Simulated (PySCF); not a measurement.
These compounds are isomers of formula C$_{5}$H$_{13}$NSi.

A. SMILES [Si@H](/C=C\C)(C)NC
B. SMILES CN[Si@H]1C[C@@H](C)C1
C. `C[C@H]1C[C@@H](N[SiH3])C1`

Spectrum 1. 1H NMR (400 MHz, computed): δ 4.58 (s, 3H), 2.97 (m, 1H), 2.79 (m, 2H), 1.85 (m, 1H), 1.10 (m, 2H), 1.09 (d, 3H), -0.21 (br s, 1H). 13C{1H} NMR (computed): δ 47.5 (CH), 44.9 (CH2), 26.2 (CH3), 22.4 (CH).

Spectrum 2. 1H NMR (400 MHz, computed): δ 7.06 (m, 1H), 5.69 (m, 1H), 5.13 (m, 1H), 2.77 (s, 3H), 2.21 (d, 3H), 0.17 (d, 3H), -0.26 (br s, 1H). 13C{1H} NMR (computed): δ 159.6 (CH), 129.6 (CH), 31.4 (CH3), 23.2 (CH3), -1.6 (CH3).

Spectrum 3. 1H NMR (400 MHz, computed): δ 4.97 (m, 1H), 2.85 (s, 3H), 1.98 (m, 1H), 1.77 (m, 2H), 1.12 (d, 3H), 0.91 (m, 2H), 0.31 (br s, 1H). 13C{1H} NMR (computed): δ 33.1 (CH3), 30.8 (CH2), 29.5 (CH3), 24.1 (CH).

PySCF calculation with NMR shieldings at PBE0/pcSseg-1/GIAO and geometry from GFN2-xTB; one conformer, equivalent nuclei averaged, non-relativistic, no solvent model.

Shifts are taken against calculated references (same method and geometry level): 1H (σ = 31.72 ppm), 13C (σ = 186.93 ppm) vs TMS. Where no couplings were computed, multiplicities follow the n + 1 count of equivalent neighbours, and m marks all less simple cases (inequivalent or close neighbours, rings, F or P nearby). Shifts are as computed. Against solution values, carbons near 30 ppm lie about +3 ppm off and those near 130 ppm about +5 ppm. Of 1211 compounds with measured shifts, 218 miss one by over three times the rms of a fit or turn the order of signals round; such compounds aren't used in these exercises. OH and NH positions are gas-phase values without hydrogen bonding to other molecules.

Q: Which spectrum belongs to which compound?

A: 1–C, 2–A, 3–B.

- Spectrum 1 (C): 4 13C signals; δC 47.5 is an sp3 CH bonded to N; δC 44.9 is an sp3 CH2 in a ring.
- Spectrum 2 (A): 5 13C signals; δC 159.6 is an alkene CH; δC 129.6 is an alkene CH.
- Spectrum 3 (B): 4 13C signals; δC 33.1 is a methyl carbon bonded to N; δC 29.5 is a methyl carbon.

Run times: 3 timed runs behind this (PBE0/pcSseg-1 NMR shielding; inputs of 20 atoms) took 55 s to 1.8 min of wall time each, on one thread of Arm Neoverse N1 or Intel Xeon at 2.5 GHz. The hosts were shared with other jobs, which can slow a run.
